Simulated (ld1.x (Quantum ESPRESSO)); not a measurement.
# Logarithmic derivatives: protactinium (Pa), PAW

ld1.x (Quantum ESPRESSO) 7.5 input, shortened:

```
&input
   title='Pa', zed=91., rel=1, dft='PBE', iswitch=3,
   config='[Rn] 5f2 6d1 7s2 7p0'
 /
 &inputp
   pseudotype=3, lpaw=.true., tm=.true., lloc=-1, rcloc=2.50,
   nlcc=.true., new_core_ps=.true., rcore=0.90,
   which_augfun='BESSEL', rmatch_augfun=1.60
 /
8
6S  1  0   2.00   0.00  2.25  3.00  0.0
7S  2  0   2.00   0.00  2.25  3.00  0.0
6P  2  1   6.00   0.00  3.05  3.65  0.0
7P  3  1   0.00   0.00  3.05  3.65  0.0
6D  3  2   1.00   0.00  2.55  3.35  0.0
6D  3  2   0.00   1.10  2.55  3.35  0.0
5F  4  3   2.00   0.00  1.40  1.90  0.0
5F  4  3   0.00   0.65  1.40  1.90  0.0
 &test
   configts(1)='5f2 6s2 6p6 6d1 7s2 7p0'
 /
```

The phase is arctan(r·u′/u) with u = r·R(r), unwrapped; energies in Ry, scanned from -5 to 5 Ry. A pole is an energy at which the radial function vanishes at the test radius. The pseudo phase is shifted by a multiple of π to meet the all-electron one at the reference energy, and phase errors are pseudo minus all-electron; the curves can meet again beyond the range given. Levels narrower than the energy grid can be missing from the lists of poles.

```json
{"channel": "s", "radius (bohr)": "3.94", "reference energy (Ry)": "-0.31", "poles, all-electron": "-3.34, 0.66, 4.94", "poles, pseudo": "-3.34, 0.66", "unbroken range about the reference energy with phases within 0.05 rad": "below 2.2", "phase error 1 Ry above the reference energy (rad)": "+0.001"}
{"channel": "p", "radius (bohr)": "3.94", "reference energy (Ry)": "-0.09", "poles, all-electron": "-1.61, 1.68", "poles, pseudo": "-1.53, 1.34", "unbroken range about the reference energy with phases within 0.05 rad": "-1.3 to 0.2", "phase error 1 Ry above the reference energy (rad)": "-0.062"}
{"channel": "d", "radius (bohr)": "3.94", "reference energy (Ry)": "-0.17", "poles, all-electron": "0.19, 3.35", "poles, pseudo": "0.19, 3.46", "unbroken range about the reference energy with phases within 0.05 rad": "below 4.7", "phase error 1 Ry above the reference energy (rad)": "+0.000"}
{"channel": "f", "radius (bohr)": "3.94", "reference energy (Ry)": "-0.17", "poles, all-electron": "-0.13, 2.18", "poles, pseudo": "-0.13, 2.18", "unbroken range about the reference energy with phases within 0.05 rad": "below 3.7", "phase error 1 Ry above the reference energy (rad)": "+0.000"}
```

The ghost test of this file was not conclusive. Its overlap operator is not positive definite in a basis up to 400 Ry (lowest eigenvalue p -0.34), so the file is unfit for use: the generalised eigenproblem breaks down once the basis is large enough, and its test numbers describe a broken file.

Phases in the s channel:

```csv
E (Ry),all-electron,pseudo
-5.00,1.449,1.449
-4.74,1.446,1.446
-4.48,1.441,1.441
-4.22,1.436,1.436
-3.96,1.431,1.431
-3.70,1.423,1.423
-3.44,1.406,1.406
-3.18,-1.722,-1.722
-2.92,-1.735,-1.735
-2.66,-1.746,-1.746
-2.40,-1.759,-1.759
-2.14,-1.775,-1.775
-1.88,-1.796,-1.796
-1.62,-1.823,-1.823
-1.36,-1.864,-1.864
-1.10,-1.929,-1.929
-0.84,-2.054,-2.054
-0.58,-2.385,-2.385
-0.32,-3.490,-3.490
-0.06,-4.313,-4.313
0.20,-4.553,-4.553
0.46,-4.660,-4.660
0.72,-4.726,-4.725
0.98,-4.777,-4.775
1.24,-4.824,-4.821
1.50,-4.876,-4.871
1.76,-4.947,-4.937
2.02,-5.067,-5.041
2.28,-5.339,-5.258
2.54,-6.200,-5.895
2.80,-7.194,-6.999
3.06,-7.514,-7.438
3.32,-7.642,-7.601
3.58,-7.712,-7.683
3.84,-7.756,-7.734
4.10,-7.787,-7.769
4.36,-7.812,-7.795
4.62,-7.832,-7.816
4.88,-7.850,-7.834
```

Timing: the calculation behind this took 4.8 s (wall time) on one thread (processor not recorded).
